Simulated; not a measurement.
Reactions of C₂H₈S₂Sn, SMILES `C[S][SnH2][S]C`.

Isolated molecules relaxed with PBE0-D4/def2-TZVP; ΔE leaves out vibrations. CCSD(T)/CBS adds triple-zeta CCSD(T) − MP2 to the extrapolated MP2 energy (def2 sets, frozen cores). This one scheme is used for every species. def2 core potentials past Kr. For Ge, Sn outer-core shells are correlated without core-valence functions, which leaves a few kJ/mol of doubt a bond. Scalar relativity is left out up to krypton. One conformer a species, not always the lowest.

| reaction | MP2/CBS(def2) (kJ/mol) |
| --- | --- |
| `C[S][SnH2][S]C` + `CCCCl` → `C[S][SnH2][Cl]` + `CCCSC` | -50 |
| `C[S][SnH2][S]C` + `CC(O)O` → `C[S][SnH2][CH3]` + `CSC(O)O` | 90 |
| `C[S][SnH2][S]C` + `[CH3][GeH3]` → `C[S][SnH2][CH3]` + `C[S][GeH3]` | 22 |
| `C[S][SnH2][S]C` + `CO[Si]N` → `C[O][SnH2][S]C` + `CS[Si]N` | 78 |
| `C[S][SnH2][S]C` + `CO[SiH2][SiH2]N` → `C[O][SnH2][S]C` + `CS[SiH2][SiH2]N` | 62 |
| `C[S][SnH2][S]C` + `[SiH3]S` → `C[S][SnH3]` + `CS[SiH2]S` | 2 |
| `C[S][SnH2][S]C` + `[SiH3]BCl` → `C[S][SnH3]` + `CS[SiH2]BCl` | 13 |
| `C[S][SnH2][S]C` + `Cl[CH2][SnH3]` → `C[S][SnH2][Cl]` + `CS[CH2][SnH3]` | -68 |

(1) Give the CCSD(T)/CBS values in the same order. (Best estimate.)

Largest T1 diagnostic: 0.014, for `[SiH3]BCl`.

Results:

(1) Computed: -50, 89, 21, 77, 62, 1, 11, -65 kJ/mol.

Wall times of runs on species here (6 to 15 atoms): PBE0-D4/def2-TZVP relaxation (21 runs), 7.5 s to 2.2 min each on 2 to 4 threads, plus one NVIDIA H100 GPU for 3 of the runs; PBE0-D4/def2-TZVP vibrational analysis (14 runs), 28 s to 5.9 min each on 2 to 4 threads. They ran on various AMD EPYC, Arm Neoverse and Intel Xeon processors (where recorded). Some hosts and some GPUs were shared, and the program was a development build.
